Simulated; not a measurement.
# Abstraction of Cl: C4H9Cl + C2H5AlCl → C4H9 + C2H5AlCl2

Gas-phase species: C4H9Cl `CCC(C)Cl`, singlet; C2H5AlCl `C[CH2][Al][Cl]`, doublet; C4H9 `C[CH]CC`, doublet; C2H5AlCl2 (ethylaluminum dichloride) `C[CH2][Al]([Cl])[Cl]`, singlet. A radical takes Cl: the energy is the difference in strength between the C–Cl bond broken and the Al–Cl bond made.

Shapes, held fixed at every level: PBE0-D4/def2-TZVP. Flexible molecules stand in one conformer, not always the lowest. Programs: an electronic-structure code. Electronic energies: no zero-point or thermal term.

```csv
level,kind,ΔE (kJ/mol),less CCSD(T)/CBS estimate
MP2/def2-SVP,perturbation theory,-130.5,+3.1
MP2/def2-TZVPP,perturbation theory,-123.5,+10.1
PBE0-D4/def2-TZVPP,global hybrid,-129.1,+4.5
r2SCAN0-D4/def2-TZVPP,global hybrid,-147.9,-14.3
wB97M-V/def2-TZVPP,range-separated hybrid,-139.0,-5.4
B2PLYP/def2-TZVPP,double hybrid,-139.3,-5.7
CCSD/def2-SVP,coupled cluster or CI,-142.5,-8.9
CCSD(T)/CBS estimate,coupled cluster or CI,-133.6,0.0
```

The highest level, CCSD(T)/CBS estimate, gives ΔE = -133.6 kJ/mol; the levels span -147.9 to -123.5. The column of differences is taken from that level and isn't an error. No measured value is set beside it here. Open shells run unrestricted. The CBS estimate extrapolates MP2 from def2-TZVPP and def2-QZVPP and adds CCSD(T) − MP2 in the triple-zeta set, cores frozen.

Cost: 31 timed runs behind this (inputs of 9 to 14 atoms) took 2.7 s to 24 min of wall time each (median 9 s), on 2 to 4 threads of various AMD EPYC, Arm Neoverse and Intel Xeon processors, plus one NVIDIA H100 GPU for 2 of the runs. The hosts and some GPUs were shared with other jobs. The program was a development build.
